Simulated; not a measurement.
Program: an electronic-structure code.

Input file:

```yaml
accuracy: low
crystal:
  lattice:
    - [6.42, 0.0, 0.0]
    - [-4.815, 8.339825, 0.0]
    - [0.0, 0.0, 5.21304]
  atoms:
    - { symbol: Mg, position: [0.06397565, 0.06925679, 0.05953435] }
    - { symbol: Mg, position: [0.21994598, 0.23448758, 0.49640525] }
    - { symbol: Mg, position: [0.02663555, 0.34754782, 0.01996938] }
    - { symbol: Mg, position: [0.15939337, 0.59695132, 0.44484752] }
    - { symbol: Mg, position: [-0.01010564, 0.69958145, -0.09264232] }
    - { symbol: Mg, position: [0.19257504, 0.87414516, 0.44537126] }
    - { symbol: Mg, position: [0.49590935, 0.03822757, -0.04339959] }
    - { symbol: Mg, position: [0.71440871, 0.25074663, 0.46932487] }
    - { symbol: Mg, position: [0.52183887, 0.36188954, -0.05303385] }
    - { symbol: Mg, position: [0.65864929, 0.59726933, 0.38702486] }
    - { symbol: Mg, position: [0.47807965, 0.6748657, -0.05944261] }
    - { symbol: Mg, position: [0.68090585, 0.935794, 0.57211589] }
    - { symbol: H, position: [0.35919461, 0.76494934, 0.20341701] }
basis:
  ecutwfc: 420.0
kpoints:
  mp_grid: { grid: [2, 2, 2] }
hamiltonian:
  xc: pbe
scf:
  occupations: { method: fermi_dirac, width: 0.05 }
  lower_state_search: "off"
  max_iter: 50
md:
  timestep: 0.5
  n_steps: 25
  ensemble: nve
  temperature: 1680.0
  initial_velocities: maxwell_boltzmann
  seed: 494796
  masses: [{ species: Mg, mass: 0.0 }]
```

Command:

```bash
$ dft run input.yaml --threads 1 --pin off --max-ram 3072MiB --backend cpu --events-out ev --progress --plain --runs-dir out
```

**Question.** What happens when this is run?

**Answer.** The program refused the input.

```
Error: invalid value for `md.masses[].mass`: must be finite and > 0; got 0 u
```

Time and hardware: the PBE dynamics run behind this (13 atoms in its input) lasted 0.02 s of wall time on one thread of Intel Xeon Platinum 8488C (Sapphire Rapids). The host was shared with other jobs. The program was a development build.
